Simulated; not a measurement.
Results of a calculation; reference values are marked as such.
The americium ion Am+, configuration [Rn] 5f7 7s1.

Level of theory: non-relativistic Kohn-Sham, PBE, spin-polarised, spherical densities, point nucleus; open shells are filled with parallel spins first (spin-orbit coupling, left out, can overturn this in heavy ions); relativity is left out, which matters for an element this heavy (a radial shooting solver on a logarithmic mesh with Libxc functionals).

Energy parts (eV):
| part | energy |
|---|---|
| total | -753759.27 |
| kinetic | 753612.78 |
| electron-nucleus | -1787939.71 |
| Hartree | 293061.40 |
| exchange-correlation | -12493.73 |

Orbitals (lengths in bohr, moments of r in powers of bohr; r(max) is where P^2 peaks):
orbital  occ.  eigenvalue (eV)      <r>   r(max)
1s up       1        -107385.5  0.01591  0.01057
1s down     1        -107385.5  0.01591  0.01057
2s up       1        -18746.97  0.06652  0.05713
2s down     1        -18746.90  0.06652  0.05713
2p up       3        -18157.95  0.05607  0.04419
2p down     3        -18157.91  0.05607  0.04419
3s up       1        -4774.353   0.1652   0.1541
3s down     1        -4773.280   0.1652   0.1541
3p up       3        -4484.201   0.1565   0.1443
3p down     3        -4483.217   0.1565   0.1443
3d up       5        -3942.098   0.1355   0.1123
3d down     5        -3941.380   0.1354   0.1123
4s up       1        -1224.619   0.3506   0.3347
4s down     1        -1224.225   0.3505   0.3347
4p up       3        -1089.179   0.3494   0.3310
4p down     3        -1088.756   0.3493   0.3311
4d up       5        -836.2756   0.3443   0.3180
4d down     5        -835.7586   0.3443   0.3180
4f up       7        -484.7382   0.3287   0.2681
4f down     7        -483.9079   0.3286   0.2682
5s up       1        -270.1091   0.7188   0.6833
5s down     1        -266.4107   0.7167   0.6819
5p up       3        -216.7399   0.7476   0.7027
5p down     3        -212.8476   0.7452   0.7009
5d up       5        -122.9961   0.8261   0.7507
5d down     5        -118.7320   0.8235   0.7479
5f up       7         -16.4359    1.189   0.9113
5f down     0         -12.2621    1.233   0.9085
6s up       1         -42.5490    1.620    1.469
6s down     1         -39.5746    1.650    1.488
6p up       3         -27.9042    1.829    1.612
6p down     3         -25.5150    1.874    1.642
7s up       1          -7.9478    4.274    3.811

The highest occupied level is 7s up at -7.948 eV. The configuration is held as typed, so some empty levels lie below it. Virial ratio -V/T = 2.00019. The electron density at the nucleus is 6.195e+05 e/bohr^3. Summed over all electrons, <r^2> = 78.87 bohr^2, which gives a Langevin (diamagnetic) susceptibility term of -62.5 x 10^-6 cm^3/mol. The density falls to 0.001 e/bohr^3 at r = 4.69 bohr. The spin density at the nucleus is 10.25 e/bohr^3 (1s 0.03, 2s -0.39, 3s -1.05, 4s 0.24, 5s -4.78, 6s 5.69, 7s 10.52). Spin moment in Bohr magnetons: 8.

Run time: the calculation behind this took 0.48 s (wall time) on one thread (processor not recorded).
